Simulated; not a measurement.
The nobelium ion No89+, configuration [Ne] 3s2 3p1.

Calculated with a radial shooting solver on a logarithmic mesh with Libxc functionals: Dirac Kohn-Sham, PBE, spin-unpolarised, spherical densities, point nucleus; open shells are shared between the two j in proportion to 2j + 1.

Energy parts (eV):
| part | energy |
|---|---|
| total | -680224.85 |
| kinetic | 971672.65 |
| electron-nucleus | -1689267.67 |
| Hartree | 44026.31 |
| exchange-correlation | -6656.14 |

Orbitals (lengths in bohr, moments of r in powers of bohr; <r^-3> diverges for s and p1/2; r(90%) holds 90 % of the orbital's charge):
| orbital | occ. | eigenvalue (eV) | <r^-3> | r(90%) | <1/r> | small-component weight |
|---|---|---|---|---|---|---|
| 1s1/2 | 2 | -159539.1 | - | 0.0217 | 151.5 | 1.64e-01 |
| 2s1/2 | 2 | -38246.42 | - | 0.0753 | 39.69 | 4.02e-02 |
| 2p1/2 | 2 | -37404.62 | - | 0.0645 | 39.39 | 4.02e-02 |
| 2p3/2 | 4 | -30740.96 | 53380 | 0.0794 | 26.05 | 3.26e-02 |
| 3s1/2 | 2 | -15434.40 | - | 0.173 | 15.29 | 1.59e-02 |
| 3p1/2 | 0.333333 | -15138.62 | - | 0.164 | 15.14 | 1.58e-02 |
| 3p3/2 | 0.666667 | -13291.06 | 16610 | 0.187 | 11.42 | 1.37e-02 |
| 3d3/2 | 0 | -12976.82 | 3085 | 0.162 | 11.25 | 1.34e-02 |
| 3d5/2 | 0 | -12597.21 | 2220 | 0.168 | 10.60 | 1.29e-02 |
| 4s1/2 | 0 | -8192.016 | - | 0.314 | 7.830 | 8.33e-03 |

The highest occupied level is 3p3/2 at -13291.1 eV. The density falls to 0.001 e/bohr^3 at r = 0.38 bohr.

The run behind this took 0.08 s on one thread (processor not recorded).
